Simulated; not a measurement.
The gradient vanishes at this geometry of GeO2.

```xyz
3

Ge     0.0000     0.0000     0.0000
O      0.0000     0.0000     1.6244
O      0.0000     0.0000    -1.6244
```
Charge 0, spin multiplicity 1.

Problem. Minimum or saddle, according to B3LYP (VWN5)-D3(BJ)/def2-TZVP, restricted as run?

Solution. Minimum. Vibrational wavenumbers (cm⁻¹): 206, 206, 891, 1070. The finite-difference Hessian keeps the D3 coordination weights fixed.
